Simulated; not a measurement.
`C[SiH](F)[SiH2]`• → C• + F• + 6 H• + 2 Si•  (atomization)

Calculated with an electronic-structure code (gas phase, PBE0-D4/def2-TZVP geometries, no zero-point term in ΔE). CCSD(T)/CBS is the MP2 limit (def2-TZVPP, def2-QZVPP) plus CCSD(T) − MP2 in def2-TZVPP, frozen cores. This one scheme is used for every species, atoms too. For atomizations the MP2-based limit and the directly extrapolated one differ by several kJ/mol either way, and by 10 to 25 for some Ge, Se and Sn compounds, so smaller differences from it don't rank the levels. DFT in def2-TZVPP. No spin–orbit coupling; open shells (•) take unrestricted orbitals. Spin–orbit coupling would lower the free atoms: a little for C, F, Si.

| level | ΔE (kJ/mol) | difference from CCSD(T)/CBS |
| --- | --- | --- |
| PBE-D4 | 3376.4 | 8.7 |
| PBE0-D4 | 3347.5 | -20.2 |
| r2SCAN0-D4 | 3346.0 | -21.7 |
| CAM-B3LYP-D4 | 3377.9 | 10.2 |
| ωB97M-V | 3361.6 | -6.1 |
| CAM-B3LYP | 3360.2 | -7.5 |
| HF/def2-SVP | 2544.2 | -823.5 |
| HF/def2-TZVPP | 2573.6 | -794.1 |
| CCSD(T)/def2-TZVPP | 3282.9 | -84.8 |
| MP2/CBS(def2) | 3386.8 | 19.1 |
| CCSD(T)/CBS | 3367.7 | 0 |

Largest T1 diagnostic among the species: 0.013.

At CCSD(T), def2-SVP lies −223.9 kJ/mol from the extrapolated value and def2-TZVPP −84.8 kJ/mol: correlation converges slowly with the basis, and small sets miss more of it in the bonded molecule than in its fragments. From PBE to PBE0 (25 % exact exchange), in def2-TZVPP and without D4, ΔE moves by −25.9 kJ/mol: exact exchange takes away binding that semilocal exchange gives to molecules.

Wall-clock times of runs on species here (10 atoms): PBE-D4/def2-TZVPP single point, 2.5 s; B3LYP-D4/def2-TZVPP single point, 3.9 s; r2SCAN0-D4/def2-TZVPP single point, 6 s; wB97M-V/def2-TZVPP single point, 11 s; PBE0-D4/def2-TZVP relaxation, 36 s; CCSD(T)/def2-TZVPP single point, 9 min. They ran on 4 threads of AMD EPYC 7B13. The hosts were shared with other jobs. The program was a development build.
